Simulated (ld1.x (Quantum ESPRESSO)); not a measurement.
**Building the TM potential for Th (Z = 90) (PBE, scalar-relativistic).**

```json
{
 "Element": "Th (Z = 90)",
 "Generator": "ld1.x (Quantum ESPRESSO) 7.5",
 "Type": "norm-conserving Troullier–Martins (Kleinman–Bylander form)",
 "Functional": "PBE",
 "Relativity": "scalar-relativistic",
 "Frozen core": "[Xe] 4f14 5d10",
 "Valence charge": "12",
 "Reference configuration": "5f0 6s2 6p6 6d2 7s1.75 7p0.25",
 "Partial waves": "6s (bound): rc 2.40 bohr; 6p (bound): rc 1.95 bohr; 6d (bound): rc 3.90 bohr; 5f (bound, empty): rc 1.30 bohr",
 "Local potential": "the f channel",
 "Core correction": "a·sin(br)/r model core inside 0.85 bohr"
}
```

Occupied shells without a wave of their own: 7p, 7s. They enter only through the test configuration that unscreens the potential, and ld1.x also counts them in the model core charge.

Q: Is a potential produced?

A: No. ld1.x (Quantum ESPRESSO) 7.5 stopped with "run_pseudo: Errors in PS-KS equation": the pseudo-atom solver did not find the valence states with the expected number of nodes, which is the usual sign of a ghost state. Before that it printed "Warning: n=2, l=0 expected 1 nodes, found 2".

Run time: the calculation behind this lasted 0.6 s of wall time on one thread (processor not recorded).
